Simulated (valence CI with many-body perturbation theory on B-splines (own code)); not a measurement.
**Forbidden lines of Og CXIII**

Level of theory: valence CI with perturbative core correlation (CI+MBPT): four valence electrons over a frozen Dirac-Fock core [He], a basis of 11 s, 11 p, 9 d, 7 f, 5 g, 2 h, 1 i functions for each j, with the one-electron correlation potential Σ1 (screened to all orders), the two-electron term Σ2, the three-electron term Σ3, Breit, model QED; selected single and double excitations, second order for the rest (own B-spline code, finite nucleus).

The last digits are not significant, and no measured levels were compared; by estimate large intervals hold to a few tenths of a per cent, small ones and those within an open d or f shell to about a per cent. Among the levels kept, up to 300 cm⁻¹ of a level comes from second order outside the variational space, and about a tenth of that is noise between levels of different J, which matters for small intervals. The start configuration was taken from a lighter ion of the sequence.

Lines 1 to 29 of 29 in falling wavelength, among levels below 49538 eV, chosen from the decays that carry over 1 % of a level's rate. Wavelengths and rates use the calculated energies. Electric multipoles are in the length gauge, E1 and E2 with the static RPA response of the core. Weak lines are less certain than strong ones. Lines between different terms over intervals too small for the method are left out, as are lines whose strength nearly cancels.

Levels are named by their leading jj configuration (3d3/2^4 stands for four electrons in 3d with j = 3/2), which in mixed levels can hold well under half, so a name can repeat and another be missing. Letters in brackets count levels of one name in rising energy.

| λ vac (nm) | Upper | Lower | Type | A (s⁻¹) | Branch % |
| --- | --- | --- | --- | --- | --- |
| 0.08129 | (2s^2 2p1/2 2p3/2) J=1 | (2s^2 2p1/2^2) J=0 | M1 | 1.67e+13 | 100.0 |
| 0.08126 | (2s^2 2p1/2 2p3/2) J=2 | (2s^2 2p1/2^2) J=0 | E2 | 8.06e+11 | 100.0 |
| 0.08125 | (2s 2p1/2 2p3/2^2) J=2 [a] | (2s 2p1/2^2 2p3/2) J=2 | M1 | 1.96e+13 | 3.1 |
| 0.08030 | (2s^2 2p3/2^2) J=2 | (2s^2 2p1/2 2p3/2) J=2 | M1 | 1.27e+13 | 15.3 |
| 0.08030 | (2s^2 2p3/2^2) J=2 | (2s^2 2p1/2 2p3/2) J=2 | E2 | 1.46e+12 | 1.8 |
| 0.08028 | (2s^2 2p3/2^2) J=2 | (2s^2 2p1/2 2p3/2) J=1 | M1 | 1.26e+13 | 15.2 |
| 0.07962 | (2s^2 2p3/2^2) J=0 | (2s^2 2p1/2 2p3/2) J=2 | E2 | 2.16e+12 | 2.5 |
| 0.07959 | (2s^2 2p3/2^2) J=0 | (2s^2 2p1/2 2p3/2) J=1 | M1 | 2.59e+13 | 30.4 |
| 0.07943 | (2s 2p3/2^3) J=2 | (2s 2p1/2 2p3/2^2) J=2 [a] | M1 | 2.04e+13 | 1.1 |
| 0.07904 | (2s 2p1/2^2 2p3/2) J=2 | (2s^2 2p1/2^2) J=0 | M2 | 2.45e+11 | 91.5 |
| 0.05981 | (2s 2p1/2^2 3p1/2) J=0 | (2s 2p1/2^2 2p3/2) J=1 | M1 | 9.12e+12 | 13.8 |
| 0.05935 | (2s^2 2p1/2 3p1/2) J=1 | (2s^2 2p1/2 2p3/2) J=2 | E2 | 1.70e+13 | 35.7 |
| 0.05935 | (2s^2 2p1/2 3p1/2) J=1 | (2s^2 2p1/2 2p3/2) J=2 | M1 | 7.79e+12 | 16.4 |
| 0.05934 | (2s^2 2p1/2 3p1/2) J=1 | (2s^2 2p1/2 2p3/2) J=1 | E2 | 1.70e+13 | 35.7 |
| 0.05934 | (2s^2 2p1/2 3p1/2) J=1 | (2s^2 2p1/2 2p3/2) J=1 | M1 | 1.57e+12 | 3.3 |
| 0.05929 | (2s 2p1/2^2 3p1/2) J=0 | (2s 2p1/2^2 2p3/2) J=2 | E2 | 3.41e+13 | 51.6 |
| 0.05894 | (2s^2 2p1/2 3p1/2) J=0 | (2s^2 2p1/2 2p3/2) J=2 | E2 | 3.31e+13 | 16.5 |
| 0.05893 | (2s^2 2p1/2 3p1/2) J=0 | (2s^2 2p1/2 2p3/2) J=1 | M1 | 8.74e+12 | 4.4 |
| 0.04911 | (2s 2p1/2^2 3p3/2) J=2 | (2s 2p1/2^2 2p3/2) J=1 | E2 | 7.35e+12 | 2.2 |
| 0.04875 | (2s 2p1/2^2 3p3/2) J=2 | (2s 2p1/2^2 2p3/2) J=2 | E2 | 1.76e+13 | 5.2 |
| 0.04872 | (2s^2 2p1/2 3p3/2) J=2 | (2s^2 2p1/2 2p3/2) J=2 | E2 | 1.76e+13 | 5.0 |
| 0.04871 | (2s^2 2p1/2 3p3/2) J=2 | (2s^2 2p1/2 2p3/2) J=1 | E2 | 7.60e+12 | 2.2 |
| 0.04871 | (2s^2 2p1/2 3p3/2) J=1 | (2s^2 2p1/2 2p3/2) J=2 | E2 | 1.26e+13 | 3.7 |
| 0.04870 | (2s^2 2p1/2 3p3/2) J=1 | (2s^2 2p1/2 2p3/2) J=1 | E2 | 1.27e+13 | 3.7 |
| 0.03430 | (2s^2 2p1/2 3p1/2) J=1 | (2s^2 2p1/2^2) J=0 | M1 | 6.16e+11 | 1.3 |
| 0.03046 | (2s^2 2p1/2 3p3/2) J=2 | (2s^2 2p1/2^2) J=0 | E2 | 2.42e+13 | 6.9 |
| 0.03045 | (2s^2 2p1/2 3p3/2) J=1 | (2s^2 2p1/2^2) J=0 | M1 | 1.07e+13 | 3.2 |
| 0.03007 | (2s 2p1/2^2 3d3/2) J=2 | (2s^2 2p1/2^2) J=0 | E2 | 2.53e+14 | 11.2 |
| 0.02945 | (2s 2p1/2^2 3d5/2) J=2 | (2s^2 2p1/2^2) J=0 | E2 | 3.96e+14 | 3.7 |

Run time: the calculation behind this took 2.8 min of wall time on one thread of Arm Neoverse V1. The host was shared with other jobs, which can slow a run.
